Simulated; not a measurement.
All-electron atom: Sb III in [Kr] 4d9.5 5s2 5p1 6s0.5 (fractional occupations, a model configuration).

All-electron calculation, Dirac Kohn-Sham, B86b exchange with PBE correlation, spin-unpolarised, spherical densities, finite nucleus; open shells fill j = l - 1/2 first; Fermi nuclear charge, rms radius 4.6802 fm. Program: a radial shooting solver on a logarithmic mesh with Libxc functionals.

Energy parts (eV):
| part | energy |
|---|---|
| total | -176394.299 |
| kinetic | 186135.811 |
| electron-nucleus | -427138.012 |
| Hartree | 69247.773 |
| exchange-correlation | -4639.871 |

Orbitals (lengths in bohr, moments of r in powers of bohr; r(90%) holds 90 % of the orbital's charge):
| orbital | occ. | eigenvalue (eV) | <r^2> | <r^4> | r(90%) | <r> | small-component weight |
|---|---|---|---|---|---|---|---|
| 1s1/2 | 2 | -30311.80 | 0.001094 | 3.125e-06 | 0.0511 | 0.02842 | 3.52e-02 |
| 2s1/2 | 2 | -4632.604 | 0.01767 | 0.0005386 | 0.189 | 0.1222 | 7.47e-03 |
| 2p1/2 | 2 | -4335.656 | 0.01311 | 0.0003461 | 0.169 | 0.1032 | 7.49e-03 |
| 2p3/2 | 4 | -4083.785 | 0.01441 | 0.0004095 | 0.177 | 0.1087 | 7.14e-03 |
| 3s1/2 | 2 | -928.4330 | 0.1248 | 0.02376 | 0.486 | 0.3302 | 2.18e-03 |
| 3p1/2 | 2 | -807.0409 | 0.1196 | 0.02292 | 0.483 | 0.3208 | 2.12e-03 |
| 3p3/2 | 4 | -760.5556 | 0.1280 | 0.02613 | 0.499 | 0.3321 | 2.02e-03 |
| 3d3/2 | 4 | -546.2345 | 0.1091 | 0.02196 | 0.478 | 0.3033 | 1.91e-03 |
| 3d5/2 | 6 | -536.5733 | 0.1116 | 0.02288 | 0.483 | 0.3069 | 1.88e-03 |
| 4s1/2 | 2 | -173.1031 | 0.7035 | 0.7326 | 1.14 | 0.7888 | 6.02e-04 |
| 4p1/2 | 2 | -131.9399 | 0.7844 | 0.9438 | 1.22 | 0.8292 | 5.41e-04 |
| 4p3/2 | 4 | -123.2764 | 0.8392 | 1.082 | 1.26 | 0.8577 | 5.12e-04 |
| 4d3/2 | 4 | -57.9340 | 1.185 | 2.448 | 1.54 | 1.004 | 3.73e-04 |
| 4d5/2 | 5.5 | -56.6513 | 1.214 | 2.571 | 1.56 | 1.016 | 3.65e-04 |
| 5s1/2 | 2 | -32.3107 | 4.640 | 31.94 | 2.93 | 2.032 | 1.07e-04 |
| 5p1/2 | 1 | -23.1001 | 6.245 | 59.44 | 3.43 | 2.351 | 8.02e-05 |
| 5p3/2 | 0 | -22.1205 | 6.666 | 67.58 | 3.55 | 2.429 | 7.56e-05 |
| 6s1/2 | 0.5 | -11.0350 | 24.03 | 806.0 | 6.56 | 4.646 | 2.68e-05 |

The highest occupied level is 6s1/2 at -11.035 eV. The configuration is held as typed, so some empty levels lie below it. The density falls to 0.001 e/bohr^3 at r = 4.25 bohr. The electron density at the nucleus is 2.09e+05 e/bohr^3.

Cost: the run behind this took 0.12 s of wall time on one thread (processor not recorded).
